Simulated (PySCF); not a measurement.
Zero-point energy (kcal/mol) of eight silicon and germanium compounds: PBE-D3(BJ) beside PBE0-D3(BJ), computed with PySCF for isolated molecules in the bases named; differences from unrounded values. The eight are the first of their class met in an unordered collection, after screening for sound electronic states; none was chosen by its value. Each level has its own optimised geometry.

| molecule | basis | PBE0-D3(BJ) | PBE-D3(BJ) | difference |
|---|---|---|---|---|
| CH₆BClO₂Si, SMILES OB(O)C[SiH2]Cl | def2-SVP | 50.99 | 49.25 | -1.74 |
| C₂H₉FSi₂, SMILES F[Si@H]([SiH2]C)C | def2-SVP | 64.30 | … | … |
| C3H7NSi, SMILES N1=C([SiH3])CC1 | def2-SVP | 56.64 | 54.56 | -2.08 |
| B(Cl)(GeH3)(OMe) (CH6BClGeO), SMILES CO[B](Cl)[GeH3] | def2-SVP | 44.92 | 43.31 | -1.61 |
| FH8NSi3, SMILES N[SiH2][SiH2][SiH2]F | def2-SVP | 50.77 | 49.09 | -1.69 |
| C2H6FNSi, SMILES [Si](N(C)C)F (connectivity only; charge and spin as stated), neutral, multiplicity 1 | def2-SVP | 53.82 | … | … |
| C₄H₉FSi, SMILES C[SiH](C)/C=C\F | def2-SVP | 74.01 | … | … |
| Si(F)2(H)(nPr) (C3H8F2Si), SMILES CCC[SiH](F)F | def2-SVP | 68.55 | 66.37 | -2.18 |

Question: Fill in the missing entries. (An estimate is asked for; the answer gives what the named calculation found.)

Answer: 
- C2H6FNSi, SMILES [Si](N(C)C)F (connectivity only; charge and spin as stated), neutral, multiplicity 1, PBE-D3(BJ): 51.96
- C2H6FNSi, SMILES [Si](N(C)C)F (connectivity only; charge and spin as stated), neutral, multiplicity 1, difference: -1.86
- C₂H₉FSi₂, SMILES F[Si@H]([SiH2]C)C, PBE-D3(BJ): 62.32
- C₂H₉FSi₂, SMILES F[Si@H]([SiH2]C)C, difference: -1.98
- C₄H₉FSi, SMILES C[SiH](C)/C=C\F, PBE-D3(BJ): 71.64
- C₄H₉FSi, SMILES C[SiH](C)/C=C\F, difference: -2.37

PBE-D3(BJ) lies below PBE0-D3(BJ) in 8 and above it in 0 of the eight; the mean signed difference is -1.94 and the largest -2.37 kcal/mol.
